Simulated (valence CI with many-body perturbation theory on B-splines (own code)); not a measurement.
## Bh XXXVI: what the settings do

Computed by valence CI with perturbative core correlation (CI+MBPT): four valence electrons over a frozen Dirac-Fock core [Xe] 4f14, radial functions for each j: 6 s, 6 p, 5 d, 5 f, 1 g, with the one-electron correlation potential Σ1, the two-electron term Σ2, the three-electron term Σ3, Breit, model QED; selected CI, second order for the rest, scaled by the run's own slope (own B-spline code, finite nucleus).

No measured spectrum was set against this ion. As an estimate, large intervals hold to a few tenths of a per cent, small ones and those within an open d or f shell to about a per cent. Only levels of the ground parity were solved; by the run's estimate the other parity begins above the list, which can be wrong where configurations are misplaced.

The reference run has the lowest level (5d3/2^4) J=0 and an ionisation energy of 1198.77 eV. Its largest variational space holds 8350 state functions.

Levels are named by their leading jj configuration (3d3/2^4 stands for four electrons in 3d with j = 3/2), which in mixed levels can hold well under half, so a name can repeat and another be missing. Letters in brackets count levels of one name in rising energy.

Changed runs:
A. scale of Σ1 1 → 0
B. correlating orbitals by l 3 3 3 3 1 → 4 4 3 0 0
C. box radius (bohr) 5.2347 → 2.84
D. start configuration 5d4 → 6d4 (bad on purpose)

Excitation energies of the reference run in cm⁻¹, and shifts in cm⁻¹:

```
                    Level  Reference      A      B        C
      (5d3/2^3 5d5/2) J=1     218012  -1917   -367     +0.9
      (5d3/2^3 5d5/2) J=4     249836  -1927   +441     +1.4
      (5d3/2^3 5d5/2) J=2     255857  -1957   +621     +1.7
      (5d3/2^3 5d5/2) J=3     263148  -1949   +756     +1.8
(5d3/2^2 5d5/2^2) J=2 [a]     457364  -3797    -69     +2.1
(5d3/2^2 5d5/2^2) J=0 [a]     458210  -3823   -439     +1.6
(5d3/2^2 5d5/2^2) J=4 [a]     467437  -3841    +14     +2.2
(5d3/2^2 5d5/2^2) J=3 [a]     469762  -3842   +103     +2.3
    (5d3/2^2 5d5/2^2) J=5     481434  -3838   +493     +2.6
    (5d3/2^2 5d5/2^2) J=6     491032  -3847   +765     +2.8
    (5d3/2^2 5d5/2^2) J=1     491150  -3851   +710     +2.8
(5d3/2^2 5d5/2^2) J=3 [b]     498323  -3828   +986     +3.0
   Ionisation energy (eV)    1198.77  -2.58  -0.10  +0.0025
```

Run D: It gave no result: the start configuration must fill the lowest shells above the core. The program said: "6d is not the lowest shell of its kind above the core".

Time and hardware: 4 of the runs behind this took 50 to 57 s of wall time each, on one thread of Arm Neoverse V2. The hosts were shared, so the times are rough.
